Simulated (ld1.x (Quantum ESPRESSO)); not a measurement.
# Configuration tests for Zr (Z = 40) (TM)

- Element: zirconium
- Generator: ld1.x (Quantum ESPRESSO) 7.5
- Type: norm-conserving Troullier–Martins (Kleinman–Bylander form)
- Functional: PBE
- Relativity: scalar-relativistic
- Frozen core: [Ar] 3d10
- Valence charge: 12
- Reference configuration: 4s2 4p6 4d2 5s1 5p1
- Partial waves: 4p (bound): rc 2.15 bohr; 4d (bound): rc 2.05 bohr; 4s (bound): rc 1.90 bohr
- Local potential: the s channel
- Core correction: Bessel-smoothed model core inside 1.25 bohr

Occupied shells without a wave of their own: 5p, 5s. They enter only through the test configuration that unscreens the potential, and ld1.x also counts them in the model core charge.

Energies are relative to the spin-unpolarised reference configuration 4s2 4p6 4d2 5s1 5p1; without spin polarisation the order of configurations can differ from experiment.

ld1.x takes every shell without a wave as core, so the model core holds the 5p, 5s electrons as well and exchange and correlation see them twice. This cancels in the reference configuration, but the file is broken for other ones, and its errors say nothing about a proper core correction.

| valence configuration | charge | ΔE all-electron (eV) | error AE − PS (meV) |
| --- | --- | --- | --- |
| 4s2 4p6 4d2 5s2 5p0 | 0 | -3.041 | +620 |
| 4s2 4p6 4d2 5s1 5p0 | +1 | 4.096 | -472 |
| 4s2 4p6 4d2 5s0 5p0 | +2 | 17.036 | -2379 |
| 4s2 4p5 4d2 5s2 5p0 | +1 | 34.953 | +1000 |
| 4s1 4p6 4d2 5s2 5p0 | +1 | 57.485 | +1091 |
| 4s2 4p6 4d1 5s2 5p1 | 0 | -0.038 | +1037 |
| 4s2 4p6 4d2 5s1.5 5p0 | +0.5 | -0.162 | +164 |

These tests converged, but a pseudo level misses the all-electron one widely, so the file describes the atom poorly there or has found another state: 4s2 4p6 4d2 5s0 5p0: empty 5s by 2.4 eV.

The potential misses its own reference levels by up to 0.9 eV.

Run time: the run behind this took 1.8 s on one thread (processor not recorded).
